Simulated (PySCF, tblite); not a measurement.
**A complex of MgCl2 and carbon dioxide**

A gas-phase complex of MgCl2 and carbon dioxide; neutral, singlet. The structure comes from a short search (6 tight-binding starts) and was relaxed by PBE0-D3(BJ)/def2-SVPD; another way of binding may lie lower. Frequencies by PBE0-D3(BJ)/def2-SVPD show no clear imaginary mode.

```csv
part,name,SMILES,atoms,charge,multiplicity
1,MgCl2,[Cl][Mg][Cl],1–3,0,1
2,carbon dioxide,O=C=O,4–6,0,1
```

```xyz
6

Cl    0.169    1.399   -2.148
Mg   -0.066    0.105   -0.365
Cl   -0.195   -0.468    1.795
O    -0.816   -3.824    0.302
C    -0.618   -2.879   -0.316
O    -0.420   -1.940   -0.993
```
Atoms count from 1 in this order.

```csv
contact,kind (by geometry),distance (Å),angle (°)
Mg2···O6,ion contact,2.169,-
```

Interaction energies are complex less parts, with the parts frozen as they stand in it; counterpoise-corrected, in kcal/mol (PySCF).

Problem. How strongly do the parts interact, level by level?

Solution. 
```json
{"level": "wB97M-D3(BJ)/def2-SVPD", "interaction": "-12.66", "superposition error removed": "-1.13"}
{"level": "PBE0-D3(BJ)/def2-SVPD", "interaction": "-12.55", "superposition error removed": "-1.22"}
```

Problem. What holds them together? Decompose the wB97M-D3(BJ)/def2-SVPD energy: frozen parts, their antisymmetrised product, then relaxation.

Solution. electrostatic -19.1, Pauli repulsion +19.3, orbital relaxation -12.3, dispersion correction -1.7 kcal/mol, which sum to the value before the counterpoise correction; the Pauli term holds the exchange-correlation of the frozen density too. Of the attraction, 58 % is electrostatic, 37 % is orbital relaxation, 5 % is dispersion correction.

The parts were also relaxed and run alone, at the levels used for the complex: shieldings by PBE0/pcSseg-2; core levels by delta-SCF with SCAN, pcX-2 on the ionised atom and pcseg-1 elsewhere, spin-free X2C (2p3/2 is the spin-free 2p value less a third of a first-order spin-orbit splitting).

Problem. What does binding change?

Solution. 
```
                 property    alone  in the complex  change
   shielding of Mg2 (ppm)    505.4           517.6   +12.2
    shielding of O6 (ppm)    212.7           218.3    +5.6
Cl1 2p3/2 core level (eV)   205.48          204.96   -0.52
   Mg2 1s core level (eV)  1313.54         1312.99   -0.55
    O6 1s core level (eV)   541.30          542.75   +1.44
```

Problem. What are the binding energy from relaxed parts (wB97M-D3(BJ)/def2-SVPD), and ΔH and ΔG of association at 298.15 K and 1 atm?

Solution. -10.30 kcal/mol, -9.65 with zero-point energy; ΔH -9.7 and ΔG -2.1 kcal/mol, from harmonic vibrations by PBE0-D3(BJ)/def2-SVPD with low modes damped.

Time and hardware: on one thread of Arm Neoverse V1, PBE0/pcSseg-2 NMR shielding in PySCF, 32 s. The hosts were shared with other jobs.
